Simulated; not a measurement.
Bk I, 97 electrons, occupied as [Rn] 5f9 7s2. Method: Dirac Kohn-Sham, Slater X-alpha with alpha = 0.667, spin-unpolarised, spherical densities, finite nucleus; open shells are shared between the two j in proportion to 2j + 1; Fermi nuclear charge, rms radius 5.82 fm (estimated from 0.836 A^(1/3) + 0.57 fm); computed with a radial shooting solver on a logarithmic mesh with Libxc functionals.

Spin-orbit splittings of the eigenvalues, e(l+1/2) - e(l-1/2), with zeta = 2 splitting/(2l+1) and mean radii in bohr:

shell	occ.	splitting (eV)	zeta (eV)	<r> j=l-1/2	<r> j=l+1/2
2p	6	4991	3327	0.04178	0.05271
3p	6	1166	777.1	0.1271	0.1467
3d	10	229.3	91.71	0.1261	0.1318
4p	6	312.2	208.1	0.2910	0.3291
4d	10	56.33	22.53	0.3236	0.3346
4f	14	15.33	4.379	0.3191	0.3244
5p	6	79.05	52.70	0.6214	0.7022
5d	10	11.76	4.703	0.7741	0.8023
5f	9	1.448	0.4138	1.234	1.297
6p	6	12.13	8.089	1.492	1.775

Cost: the calculation behind this needed 0.21 s on one thread (processor not recorded).
